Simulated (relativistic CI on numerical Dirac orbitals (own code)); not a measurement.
Radial Dirac CI calculation of No IV: levels, rates and radial parameters.

Command:

```sh
python run_levels.py task.json out
```

Input:

```
atom No  Z=102  charge=3  electrons=99
nucleus A=259  rms_radius_fm=5.8989
hamiltonian dirac-coulomb  breit=on  qed=on  c_scale=1
orbitals kli  potential=per-configuration
slater_scale 0.85
correlation p86
mixing on
configurations
  [Rn] 5f13
  [Rn] 5f12 7s
  [Rn] 5f12 6d
  [Rn] 5f11 6d2
  [Rn] 5f12 7p
  [Xe] 4f14 5d10 5f13 6s2 6p5 6d
  [Rn] 5f12 5g
  [Xe] 4f14 5d10 5f14 6s2 6p5
  [Rn] 5f12 8s
  [Rn] 5f12 7d
end
```

Hardware: one thread of Intel Xeon Platinum 8259CL, on a shared host. Rates were computed among at most 60 levels.

(1) How large is the problem, and how long does it take?

Answers

(1) 2235 determinants at the lowest M give 2235 levels; 101 SCF iterations in all; about 7.9 s of CPU and 0.16 GiB at the peak.
